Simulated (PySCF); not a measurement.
Level sweep

C4H5F3.
SMILES: `F/C=C/CC(F)F`

PySCF, dipoles from the SCF density, polarisabilities from static response with core orbitals frozen. The structure is a single PBE0-D3(BJ)/def2-SVP conformer in the gas phase; no vibrational or solvent corrections.

Task: Compare the levels for these properties.

Result: 

```json
{"level": "LDA/def2-SVPD", "μ (D)": "2.814", "α (au)": "55.25", "anisotropy (au)": "22.00"}
{"level": "PBE/def2-SVPD", "μ (D)": "2.717", "α (au)": "54.89", "anisotropy (au)": "22.00"}
{"level": "B3LYP/def2-SVPD", "μ (D)": "2.932", "α (au)": "52.97", "anisotropy (au)": "20.98"}
{"level": "PBE0/def2-SVPD", "μ (D)": "2.914", "α (au)": "52.42", "anisotropy (au)": "20.80"}
{"level": "BHandHLYP/def2-SVPD", "μ (D)": "3.132", "α (au)": "50.85", "anisotropy (au)": "20.17"}
{"level": "CAM-B3LYP/def2-SVPD", "μ (D)": "3.029", "α (au)": "52.27", "anisotropy (au)": "20.47"}
{"level": "wB97X-D/def2-SVPD", "μ (D)": "2.962", "α (au)": "52.20", "anisotropy (au)": "20.21"}
{"level": "LC-wPBE/def2-SVPD", "μ (D)": "3.012", "α (au)": "51.40", "anisotropy (au)": "20.15"}
{"level": "HF/def2-SVPD", "μ (D)": "3.304", "α (au)": "48.99", "anisotropy (au)": "19.66"}
{"level": "PBE0/6-31G*", "μ (D)": "2.527", "α (au)": "42.82", "anisotropy (au)": "23.80"}
{"level": "PBE0/def2-SVP", "μ (D)": "2.747", "α (au)": "43.45", "anisotropy (au)": "22.59"}
{"level": "PBE0/6-31+G*", "μ (D)": "3.013", "α (au)": "49.59", "anisotropy (au)": "21.19"}
{"level": "PBE0/aug-cc-pVDZ", "μ (D)": "2.845", "α (au)": "53.28", "anisotropy (au)": "20.95"}
{"level": "PBE0/def2-TZVP", "μ (D)": "2.785", "α (au)": "50.06", "anisotropy (au)": "21.78"}
```

The anisotropy is √(½[(α1 − α2)² + (α2 − α3)² + (α3 − α1)²]). The dipole runs from 2.53 D (PBE0/6-31G*) to 3.30 D (HF/def2-SVPD). No reference polarisability is at hand; against PBE0 in the largest diffuse basis at hand (aug-cc-pVDZ) the other PBE0 rows deviate by 6-31G* -20%, def2-SVP -18%, 6-31+G* -7%, def2-SVPD -2%, def2-TZVP -6%. In one basis (def2-SVPD) the functionals order the polarisability from HF (lowest) to LDA (highest), a spread of 13%. With PBE0 the polarisability is 45.44 au without diffuse functions (mean of 6-31G*, def2-SVP and def2-TZVP) and 51.77 au with them (mean of 6-31+G*, def2-SVPD and aug-cc-pVDZ).

Timing: 14 timed runs behind this (inputs of 12 atoms) took 13 to 66 s of wall time each (median 45 s), on one thread of Arm Neoverse V1. Among them: TDDFT PBE0/6-31G*, 13 s; TDDFT PBE0/6-31+G*, 16 s; TDDFT PBE0/def2-TZVP, 40 s; TDDFT B3LYP/def2-SVPD, 47 s; TDDFT CAM-B3LYP/def2-SVPD, 54 s; TDDFT LC-wPBE/def2-SVPD, 66 s. The times give a sense of scale, and aren't a controlled comparison. The hosts were shared with other jobs.
